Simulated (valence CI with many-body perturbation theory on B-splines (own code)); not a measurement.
# A CI+MBPT run for Sg⁹²⁺

Computed by valence CI with perturbative core correlation (CI+MBPT): four valence electrons over a frozen Dirac-Fock core [Ne], a basis of 6 s, 6 p, 5 d, 3 f, 1 g functions for each j, with the one-electron correlation potential Σ1 (screened to all orders), the two-electron term Σ2, the three-electron term Σ3, model QED; selected single and double excitations, second order for the rest, scaled by the run's own slope (own B-spline code, finite nucleus).

Command, and the settings that its task file holds:

```sh
python run_cv.py task.json out
```

```
atom Sg  Z=106  mass_number=269  rms_radius_fm=5.9666
core [Ne]
valence 3s2 3p2
avg = 1
basis = S
breit = 0
cap = 10000
capref = 1200
cscale = 1
de = 0.0
dress = 0
eps = 2e-08
extrap = 1
h = 0.27
hh = 1
l2 = 3
lcore = 6
maxit = 60
n2 = 5
natural = 1
nlev = 20
nno = [3, 3, 3, 2, 1]
nroot = 26
nsp = [3, 3, 2, 1, 0]
pt2 = 1
qed = 1
rpa = 1
s1 = 1
s2 = 1
s3 = 1
screen = 1
tol = 2e-05
whole = 1
```

It took 11 s on 1 thread of Arm Neoverse V1 (shared host).

Log. The first blocks belong to the next ion, which gives the ionisation energy. Fields: 2J, parity (1 odd), roots, reference size, generating configurations, candidates as configurations/state functions, variational space P, stored matrix elements, Davidson steps; e2 is the range of second-order energies in hartree. The first line gives the box (bohr), its intervals, the orbitals and the steps of their self-consistent field. Window is the range of levels sought, series limit the energy at which the first omitted orbital would enter, core excitation an estimate of the first excitation out of the core, left out the lowest levels not solved, and shifts from estimates the range by which levels moved from their first estimate, all in cm⁻¹.

```
rmax 0.9 intervals 52 orbitals 36 references ['3s2 3p2', '3s2 3p 3d', '3s 3p3', '3s2 3d2', '3s 3p2 3d'] scf 2 t 0.6
2J=1 par=1 roots 2 ref 37 generators 2 cand 653/940 P 590/872 nnz 0 it 0
2J=1 par=1 roots 2 ref 37 generators 3 cand 334/473 P 638/940 nnz 0 it 0
   second order: generators 7 cand 512/771 e2 -0.00000 -0.00000
reference levels 446, estimated 119, window 38593354 1/cm; series limit 93640238, core excitation 135139082
2J=0 par=0 roots 3 ref 29 generators 6 cand 1214/1846 P 1968/3123 nnz 8.4e+05 it 3
2J=0 par=0 roots 3 ref 29 generators 7 cand 1212/1983 P 2070/3306 nnz 9.5e+05 it 3
   second order: generators 11 cand 1110/1800 e2 -0.00000 -0.00000
2J=2 par=0 roots 3 ref 51 generators 3 cand 1354/4992 P 1147/3565 nnz 1.4e+06 it 4
2J=2 par=0 roots 3 ref 51 generators 5 cand 1984/8074 P 1885/6578 nnz 4.9e+06 it 4
   second order: generators 9 cand 1752/7402 e2 -0.00001 -0.00000
2J=4 par=0 roots 6 ref 70 generators 9 cand 3047/16521 P 1198/3586 nnz 1.3e+06 it 4
2J=4 par=0 roots 6 ref 70 generators 13 cand 2945/16927 P 2454/9996 nnz 9.5e+06 it 5
   second order: generators 20 cand 1689/10517 e2 -0.00005 -0.00000
2J=4 par=1 roots 7 ref 54 generators 10 cand 3069/16419 P 1108/3572 nnz 1.4e+06 it 4
2J=4 par=1 roots 7 ref 54 generators 15 cand 2985/16828 P 2439/9935 nnz 9.1e+06 it 5
   second order: generators 19 cand 1654/10465 e2 -0.00002 -0.00000
2J=2 par=1 roots 6 ref 50 generators 9 cand 2779/11564 P 1297/3566 nnz 1.3e+06 it 4
2J=2 par=1 roots 6 ref 50 generators 13 cand 2659/11538 P 2401/7865 nnz 5.6e+06 it 5
   second order: generators 18 cand 1555/7239 e2 -0.00002 -0.00000
2J=6 par=1 roots 4 ref 40 generators 7 cand 2722/15891 P 1094/3555 nnz 1.4e+06 it 4
2J=6 par=1 roots 4 ref 40 generators 11 cand 2888/17275 P 2243/9204 nnz 8.2e+06 it 5
   second order: generators 16 cand 1739/11626 e2 -0.00002 -0.00001
2J=6 par=0 roots 2 ref 47 generators 4 cand 2485/14949 P 944/3563 nnz 1.5e+06 it 4
2J=6 par=0 roots 2 ref 47 generators 4 cand 2228/13932 P 1853/8394 nnz 7.6e+06 it 4
   second order: generators 9 cand 1832/10770 e2 -0.00002 -0.00001
2J=0 par=1 roots 3 ref 20 generators 6 cand 1509/2439 P 1918/3020 nnz 8.2e+05 it 3
2J=0 par=1 roots 3 ref 20 generators 7 cand 1440/2550 P 1978/3112 nnz 8.6e+05 it 4
   second order: generators 10 cand 1380/2458 e2 -0.00000 -0.00000
2J=8 par=0 roots 1 ref 34 generators 3 cand 2044/12254 P 1121/3536 nnz 1.4e+06 it 4
2J=8 par=0 roots 1 ref 34 generators 3 cand 1760/11250 P 1689/6416 nnz 4.4e+06 it 4
   second order: generators 7 cand 1715/9805 e2 -0.00002 -0.00002
2J=8 par=1 roots 1 ref 22 generators 3 cand 1959/10404 P 946/3526 nnz 1.6e+06 it 4
2J=8 par=1 roots 1 ref 22 generators 3 cand 1694/9397 P 1236/4826 nnz 3e+06 it 4
   second order: generators 6 cand 1870/10248 e2 -0.00002 -0.00002
left out: unestimated 56217401, estimated 41050217, shifts from estimates 0 to 57
operators 0.5
```

The Davidson iterations converged.

The last digits are not significant, and no measured levels were compared; by estimate large intervals hold to a few tenths of a per cent, small ones and those within an open d or f shell to about a per cent.

```
Valence energy                            : -2513.652 hartree
Ionisation energy                         : 16633 eV (NIST: 16600 ± 400 eV (theoretical))
Reference configurations for the orbitals : 3s2 3p2, 3s2 3p 3d, 3s 3p3, 3s2 3d2, 3s 3p2 3d
Radial orbitals                           : 36
Box radius                                : 0.9063 bohr
Largest variational space                 : 9996
Lowest levels                             : (3s^2 3p1/2^2) J=0 0.00, (3s^2 3p1/2 3p3/2) J=1 17815, (3s^2 3p1/2 3p3/2) J=2 17930, (3s 3p1/2^2 3p3/2) J=2 20200, (3s 3p1/2^2 3p3/2) J=1 20486, (3s^2 3p1/2 3d3/2) J=2 20636, (3s^2 3p1/2 3d3/2) J=1 21290, (3s 3p1/2^2 3d3/2) J=1 23056, (3s 3p1/2^2 3d3/2) J=2 23171, (3s^2 3p1/2 3d5/2) J=2 24369, (3s^2 3p1/2 3d5/2) J=3 24427, (3s 3p1/2^2 3d5/2) J=3 26763, (3s 3p1/2^2 3d5/2) J=2 26948, (3s^2 3p3/2^2) J=2 35853 × 10³ cm⁻¹
```

Levels are named by their leading jj configuration (3d3/2^4 stands for four electrons in 3d with j = 3/2), which in mixed levels can hold well under half, so a name can repeat and another be missing.
